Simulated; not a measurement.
CH₆AlB₂F. Charge 0, multiplicity 1. The bonds changed during the relaxation, so this is another structure than the one it started from. All single points use the PBE0-D4/def2-TZVP geometry. It is one conformer, not always the lowest.

```xyz
11

B    -0.051   -1.116   -1.004
B     0.540    0.227   -0.566
C     1.083    1.556   -0.058
Al   -1.120   -1.057    0.815
F    -2.014    0.296    1.186
H    -1.212   -1.116   -1.396
H     0.551   -2.152   -0.984
H     1.794    1.397    0.760
H     1.573    2.145   -0.836
H     0.255    2.141    0.359
H    -1.398   -2.321    1.723
```

(1) What is the dipole moment at B3LYP/def2-TZVPP? (Estimate.)

(2) And with PBE, r2SCAN, ωB97M-V? (Best estimate.)

(3) Give the Mulliken charges with B3LYP, ωB97M-V, r2SCAN in def2-TZVPP. (An estimate is asked.)

## Answers

(1) The calculation gave: 2.38 D, with components (2.00, 1.28, 0.24) D in this frame, pointing from negative to positive charge.

(2) The program gave: PBE 2.33 D, r2SCAN 2.39 D, ωB97M-V 2.44 D.

(3) The calculation gave: 
| atom | B3LYP | ωB97M-V | r2SCAN |
| --- | --- | --- | --- |
| B1 | -0.25 | -0.59 | -0.30 |
| B2 | 0.12 | 0.23 | 0.13 |
| C3 | -0.28 | -0.32 | -0.20 |
| Al4 | 0.48 | 0.51 | 0.55 |
| F5 | -0.37 | -0.36 | -0.37 |
| H6 | 0.02 | 0.09 | 0.03 |
| H7 | 0.04 | 0.11 | 0.03 |
| H8 | 0.11 | 0.13 | 0.08 |
| H9 | 0.12 | 0.14 | 0.09 |
| H10 | 0.13 | 0.14 | 0.10 |
| H11 | -0.13 | -0.10 | -0.14 |

B3LYP here is the variant with VWN-RPA as its local correlation; programs differ in this.

Wall times of runs on this molecule (11 atoms): PBE0-D4/def2-TZVPP single point, 2.8 s; B97M-V/def2-TZVPP single point, 9 s; wB97M-V/def2-TZVPP single point, 11 s; PBE0-D4/def2-TZVP relaxation, 42 s; PBE0-D4/def2-TZVP vibrational analysis, 2.3 min. They ran on 4 threads (processor not recorded). The program was a development build.
